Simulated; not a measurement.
Reactions of C$_{5}$H$_{15}$FOSiSn, SMILES `C[O][Sn]([CH3])([F])[Si](C)(C)C`.

Computed with an electronic-structure code on PBE0-D4/def2-TZVP structures; ΔE is electronic, products minus reactants. CBS: MP2 limit from def2 TZ/QZ plus the TZ coupled-cluster correction, frozen cores. This one scheme is used for every species, atoms too. DFT in def2-TZVPP. No spin–orbit coupling; open shells (•) take unrestricted orbitals. Spin–orbit coupling would lower the free atoms: a little for C, F, O, Si; strongly for Sn. def2 core potentials past Kr. Bonds to Sn are less sure, by a few kJ/mol each and by 10 to 20 or more in all where they break to atoms, as the def2 sets lack core-valence functions. Each species was taken in one conformer, which may not be the lowest.

```
                                                                                reaction  PBE-D4 (kJ/mol)  CCSD(T)/CBS(def2) (kJ/mol)
                   `C[O][Sn]([CH3])([F])[Si](C)(C)C` → `C[O][Sn][F]` + tetramethylsilane              -30                         -18
`C[O][Sn]([CH3])([F])[Si](C)(C)C` + CH₃SH → `C[O][Sn]([CH3])([F])[S]C` + trimethylsilane              -20                         -31
  `C[O][Sn]([CH3])([F])[Si](C)(C)C` + H₂S → `C[O][Sn]([CH3])([F])[SH]` + trimethylsilane              -25                         -33
                  `C[O][Sn]([CH3])([F])[Si](C)(C)C` → 5 C• + F• + 15 H• + O• + Si• + Sn•             9091                        8995
                    `C[O][Sn]([CH3])([F])[Si](C)(C)C` → `C[O][Sn][CH3]` + `C[Si](C)(C)F`              -22                         -21
```

Largest T1 diagnostic: 0.017, for `C[O][Sn][F]`.

Wall times of runs on species here (3 to 24 atoms): PBE-D4/def2-TZVPP single point (10 runs), 0.2 to 7.5 s each on 2 to 6 threads, plus one NVIDIA H100 GPU for 4 of the runs; PBE0-D4/def2-TZVP vibrational analysis (7 runs), 2.9 s to 4.2 min each on 2 to 4 threads, plus one NVIDIA H100 GPU for 2 of the runs. They ran on various AMD EPYC and Intel Xeon processors (where recorded). Some hosts and some GPUs were shared with other jobs. The program was a development build.
